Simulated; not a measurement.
Abstraction of Cl: MgCl2 + CHBrCl → MgCl + CHBrCl2

Gas-phase species: MgCl2 `[Cl][Mg][Cl]`, singlet; CHBrCl `Cl[CH]Br`, doublet; MgCl, doublet; CHBrCl2 (bromodichloromethane) `ClC(Cl)Br`, singlet. A radical takes Cl: the energy is the difference in strength between the Mg–Cl bond broken and the C–Cl bond made.

Shapes, held fixed at every level: PBE0-D4/def2-TZVP. Programs: an electronic-structure code. The zero-point and thermal change to 298 K, harmonic and unscaled (PBE0-D4/def2-TZVP), is +4.6 kJ/mol.

| level | kind | ΔH(298 K) (kJ/mol) | less CCSD(T)/def2-TZVPP |
| --- | --- | --- | --- |
| MP2/def2-TZVPP | perturbation theory | +128.0 | -18.1 |
| HF/def2-SVP | Hartree–Fock | +197.1 | +51.0 |
| SPW92/def2-TZVPP | LDA | +112.6 | -33.5 |
| r2SCAN-D4/def2-TZVPP | meta-GGA | +160.6 | +14.5 |
| B3LYP/6-31G* (Cartesian functions) | global hybrid | +155.0 | +8.9 |
| B2PLYP/def2-TZVPP | double hybrid | +154.9 | +8.8 |
| CCSD(T)/def2-SVP | coupled cluster or CI | +159.6 | +13.5 |
| CCSD(T)/def2-TZVPP | coupled cluster or CI | +146.1 | 0.0 |

The highest level, CCSD(T)/def2-TZVPP, gives ΔH(298 K) = +146.1 kJ/mol; the levels span +112.6 to +197.1. The column of differences is taken from that level and isn't an error. No measured value is set beside it here. Open shells run unrestricted. Relativity is left out for Br. Outer-core shells of Br, Mg are correlated, in sets that cover them unevenly. Sets without diffuse functions underbind ionic bonds of s-block metals.

Time and hardware: 29 timed runs behind this (inputs of 2 to 5 atoms) took 0.3 to 87 s of wall time each (median 3.6 s), on 1 to 4 threads of various AMD EPYC and Arm Neoverse processors (where recorded). For example: CCSD(T)/def2-SVP single point (4 runs), 0.35 to 5 s each on 2 to 4 threads; PBE0-D4/def2-TZVP vibrational analysis (4 runs), 5.5 to 70 s each on 2 to 4 threads. This isn't a like-for-like benchmark. Some hosts were shared, and the program was a development build.
